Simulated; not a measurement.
Consider the ligand exchange at the Sn–C bond: `FBN[CH2][SnH3]` + `N=C=O` → `O=C=[N][SnH3]` + `CNBF`.

Isolated molecules relaxed with PBE0-D4/def2-TZVP; ΔE leaves out vibrations. CBS: MP2 limit from def2 TZ/QZ plus the TZ coupled-cluster correction, frozen cores. This one scheme is used for every species. Functionals use def2-TZVPP. B3LYP here is the variant with VWN-RPA as its local correlation; programs differ in this. HSE06 is defined as in plane-wave codes. def2 core potentials past Kr. For Sn outer-core shells are correlated without core-valence functions, which leaves a few kJ/mol of doubt a bond. One conformer a species, not always the lowest.

```csv
level,ΔE (kcal/mol),difference from CCSD(T)/CBS
LDA (SPW92),-13.6,4.6
PBE-D4,-15.2,3.0
BLYP-D4,-16.4,1.8
B97M-V,-19.3,-1.1
PBE0-D4,-17.1,1.1
B3LYP-D4,-17.9,0.3
r2SCANh-D4,-17.9,0.3
r2SCAN0-D4,-18.6,-0.4
HSE06-D4,-17.1,1.1
BHLYP-D4,-20.5,-2.3
CAM-B3LYP-D4,-19.1,-0.9
ωB97X-V,-19.2,-1.0
ωB97M-V,-18.2,0.0
B2PLYP,-19.4,-1.2
PBE-QIDH,-19.1,-0.9
PBE,-15.9,2.3
revPBE,-16.6,1.6
BLYP,-17.8,0.4
r2SCAN,-17.7,0.5
PBE0,-17.8,0.4
B3LYP,-19.1,-0.9
r2SCANh,-18.2,0.0
r2SCAN0,-18.8,-0.6
HSE06,-17.7,0.5
BHLYP,-21.5,-3.3
CAM-B3LYP,-19.8,-1.6
LC-ωPBE,-19.4,-1.2
RPA@PBE/def2-TZVPP,-18.2,0.0
CCSD/def2-SVP,-20.4,-2.2
CCSD(T)/def2-SVP,-19.6,-1.4
HF/def2-TZVPP,-25.8,-7.6
MP2/def2-TZVPP,-18.7,-0.5
SCS-MP2/def2-TZVPP,-20.1,-1.9
CCSD/def2-TZVPP,-19.3,-1.1
CCSD(T)/def2-TZVPP,-18.5,-0.3
MP2/def2-QZVPP,-18.6,-0.4
SCS-MP2/def2-QZVPP,-20.0,-1.8
HF/CBS(def2),-26.0,-7.8
MP2/CBS(def2),-18.4,-0.2
CCSD/CBS(def2),-19.0,-0.8
CCSD(T)/CBS,-18.2,0
```

Largest T1 diagnostic among the species: 0.018.

From PBE to PBE0 (25 % exact exchange), in def2-TZVPP and without D4, ΔE moves by −1.9 kcal/mol. The D4 term adds +1.1 kcal/mol with B3LYP and +0.6 kcal/mol with PBE0; it sums over pairs of atoms, weighted by their polarisabilities, and B3LYP, whose exchange is more repulsive, gets the larger term. At CCSD(T), def2-SVP lies −1.4 kcal/mol from the extrapolated value and def2-TZVPP −0.3 kcal/mol.

CCSD(T)/CBS has its own doubt, a few kJ/mol and more with outer-core shells, so smaller differences from it don't rank the levels.

Wall-clock times of runs on species here (4 to 12 atoms): BLYP-D4/def2-TZVPP single point (4 runs), 0.95 to 2.9 s each; CCSD(T)/def2-SVP single point (4 runs), 0.55 to 14 s each; B97M-V/def2-TZVPP single point (4 runs), 3.7 to 13 s each; PBE0-D4/def2-TZVP vibrational analysis (4 runs), 16 s to 3.5 min each. They ran on 2 to 4 threads of AMD EPYC 7R13 or Arm Neoverse V2 (where recorded). Some hosts were shared, so the times are rough. The program was a development build.
